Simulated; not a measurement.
Bonds to the group Y in Y-Ge(OH)3. Gas-phase values, no solvent. Each species was relaxed from one start; no search for lower structures was made at this level. Strings in code marks are SMILES.

The LUMO from two functionals at the same geometries (B3LYP-D3(BJ)/def2-SVP), both: PBE-D3(BJ)/def2-TZVP and B3LYP-D3(BJ)/def2-TZVP. B3LYP has the VWN-RPA correlation part, as in Gaussian.

| species | B3LYP-D3(BJ)/def2-TZVP (eV) |
|---|---|
| Y = methyl | -0.19 |
| Y = n-butyl | -0.15 |
| Y = vinyl | -0.98 |
| Y = allyl | -0.43 |

Question: What does PBE-D3(BJ)/def2-TZVP give for each?

Answer: 
- Y = methyl: -0.72
- Y = n-butyl: -0.69
- Y = vinyl: -1.74
- Y = allyl: -1.11
Over these rows, drawn at random from the members with no instability flagged (it was tested for open shells, ions and some series alone), PBE minus B3LYP-D3(BJ): mean -0.63 eV, from -0.76 eV to -0.53 eV.
